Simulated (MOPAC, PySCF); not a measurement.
C$_{4}$H$_{7}$N, SMILES `C#CN(C)C`, neutral singlet in the gas phase. 

Cartesian coordinates (Å):
```xyz
12

C      2.1747    -1.1585     0.0782
C      1.1023    -0.6195    -0.0211
N     -0.0900    -0.0250    -0.1535
C     -1.2334    -0.7150     0.4335
C     -0.1127     1.4287    -0.0339
H      3.1180    -1.6404     0.1301
H     -1.2729    -0.5944     1.5242
H     -2.1514    -0.3129     0.0030
H     -1.1713    -1.7758     0.2008
H      0.7233     1.8482    -0.5892
H     -0.0433     1.7580     1.0114
H     -1.0433     1.8066    -0.4591
```
Charge 0, multiplicity 1.

All levels are single points at this geometry (B3LYP-D3(BJ)/def2-TZVP); Pople sets use spherical d functions. Orbital energies aren't observables, and empty levels follow the basis.

```
level                            HOMO (eV)  LUMO (eV)  gap (eV)  dipole (D)  vertical IE, Delta-SCF (eV)
-------------------------------  ---------  ---------  --------  ----------  ---------------------------
PBE-D3(BJ)/def2-TZVP in PySCF        -4.82       0.28      5.10        1.79                         7.94
ωB97X-D3(BJ)/def2-TZVP in PySCF      -8.34       2.89     11.24        1.74                         8.22
B3LYP/6-311+G** in PySCF             -5.83       0.01      5.83        1.79                            –
M06-2X/6-31G* in PySCF               -6.88       2.99      9.87        1.57                            –
PBE/6-31G* in PySCF                  -4.39       0.92      5.31        1.65                         7.69
SVWN5/6-31G* in PySCF                -4.49       0.71      5.20        1.66                         7.86
HF/6-31G* in PySCF                   -8.57       6.18     14.76        1.57                            –
AM1 in MOPAC                         -8.82       1.99     10.81        1.42                            –
PM6 in MOPAC                         -8.36       1.75     10.10        2.29                            –
```
